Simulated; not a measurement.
Reactions of `N[SiH](F)[O][SnH3]`.

Calculated with an electronic-structure code (gas phase, PBE0-D4/def2-TZVP geometries, no zero-point term in ΔE). CBS: MP2 limit from def2 TZ/QZ plus the TZ coupled-cluster correction, frozen cores. This one scheme is used for every species. DFT in def2-TZVPP. Elements past krypton have def2 core potentials. For Br, Sn outer-core shells are correlated without core-valence functions, which leaves a few kJ/mol of doubt a bond. Scalar relativity is left out up to krypton. Each species was taken in one conformer, which may not be the lowest.

```json
{"reaction": "`N[SiH](F)[O][SnH3]` + PH₃ → `N[SiH](F)P` + `[OH][SnH3]`", "CCSD(T)/CBS(def2) (kcal/mol)": "?"}
{"reaction": "`N[SiH](F)[O][SnH3]` + `N[SiH](N)O` → `N[Si@H](O)N[Si@@H](N)F` + `[OH][SnH3]`", "CCSD(T)/CBS(def2) (kcal/mol)": "13.2"}
{"reaction": "`N[SiH](F)[O][SnH3]` + `N[SiH](S)Cl` → `N[Si@H](F)S[Si@@H](N)Cl` + `[OH][SnH3]`", "CCSD(T)/CBS(def2) (kcal/mol)": "18.0"}
{"reaction": "`N[SiH](F)[O][SnH3]` + HBr → `N[SiH](F)Br` + `[OH][SnH3]`", "CCSD(T)/CBS(def2) (kcal/mol)": "10.1"}
{"reaction": "`N[SiH](F)[O][SnH3]` + `BCl` → `N[SiH](F)BCl` + `[OH][SnH3]`", "CCSD(T)/CBS(def2) (kcal/mol)": "40.2"}
{"reaction": "`N[SiH](F)[O][SnH3]` + `N[SiH2][Si](N)(O)O` → `N[SiH](F)[Si](N)(O)O` + `N[SiH2][O][SnH3]`", "CCSD(T)/CBS(def2) (kcal/mol)": "2.9"}
{"reaction": "`N[SiH](F)[O][SnH3]` + `C=O` → `O=[CH][SnH3]` + `N[SiH](O)F`", "CCSD(T)/CBS(def2) (kcal/mol)": "16.9"}
{"reaction": "`N[SiH](F)[O][SnH3]` + `N=C=O` → `O=C=[N][SnH3]` + `N[SiH](O)F`", "CCSD(T)/CBS(def2) (kcal/mol)": "-1.7"}
{"reaction": "`N[SiH](F)[O][SnH3]` + `[AlH2][SH]` → `[AlH2][S][SnH3]` + `N[SiH](O)F`", "CCSD(T)/CBS(def2) (kcal/mol)": "?"}
{"reaction": "`N[SiH](F)[O][SnH3]` + `CCS` → `CC[S][SnH3]` + `N[SiH](O)F`", "CCSD(T)/CBS(def2) (kcal/mol)": "?"}
```

Problem. Fill in the missing values. (Best estimate.)

Solution. Computed: `N[SiH](F)[O][SnH3]` + PH₃ → `N[SiH](F)P` + `[OH][SnH3]`: +29.3 kcal/mol; `N[SiH](F)[O][SnH3]` + `[AlH2][SH]` → `[AlH2][S][SnH3]` + `N[SiH](O)F`: -7.0 kcal/mol; `N[SiH](F)[O][SnH3]` + `CCS` → `CC[S][SnH3]` + `N[SiH](O)F`: -4.2 kcal/mol.

Largest T1 diagnostic: 0.018, for `N=C=O`.

Wall-clock times of runs on species here (2 to 15 atoms): PBE0-D4/def2-TZVPP single point (24 runs), 0.35 to 12 s each on 2 to 4 threads, plus one NVIDIA H100 GPU for 4 of the runs; CCSD(T)/def2-TZVPP single point (24 runs), 0.89 s to 4.3 min each on 2 to 4 threads, plus one NVIDIA H100 GPU for 7 of the runs; PBE0-D4/def2-TZVP relaxation (24 runs), 2.5 s to 2.6 min each on 2 to 4 threads, plus one NVIDIA H100 GPU for 5 of the runs; PBE0-D4/def2-TZVP vibrational analysis (16 runs), 3.1 s to 3.6 min each on 2 to 4 threads. They ran on various AMD EPYC, Arm Neoverse and Intel Xeon processors (where recorded). Some hosts and some GPUs were shared, so the times are rough. The program was a development build.
